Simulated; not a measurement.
The structure below was handed to an optimiser as a first guess. [NH4]+, start shape: square pyramidal with the centre at the apex.

```xyz
5

N      0.0000     0.0000     0.3399
H      0.9111     0.0000    -0.0850
H      0.0000     0.9111    -0.0850
H     -0.9111     0.0000    -0.0850
H      0.0000    -0.9111    -0.0850
```
Charge +1, spin multiplicity 1.

Method: frozen-core CCSD(T)/def2-TZVP, restricted.

After 6 energy evaluations the energy has fallen by 6.90 kcal/mol and the intended bonds are there, in a shape that is square pyramidal with the centre at the apex. The end point (C4v): first-order saddle, 1350i cm⁻¹. The lowest imaginary mode moves mainly H2, H3, H4, H5. The symmetry of the start probably held the run here.
Pushed off the saddle, the structure relaxes by a further 106.8 kcal/mol and now the bonds are those of the previous point, in a shape that is tetrahedral (now against before: H–N 1.03 against 1.07 Å; sorted bond angles differing by up to 31°). The end point (Td): minimum.

Final geometry:
```xyz
5

N      0.0000     0.0000     0.0000
H      0.8375     0.0000    -0.5922
H      0.0000     0.8375     0.5922
H     -0.8375     0.0000    -0.5922
H      0.0000    -0.8375     0.5922
```

Bonds are judged by distance (1.2 times the sum of covalent radii, 1.32 for bridging hydrogen, 1.5 where pieces are held stiffly; atoms across a flat four-ring of two O, N, S or halogen bridges, and doubly bridged s-block atoms, are not joined).
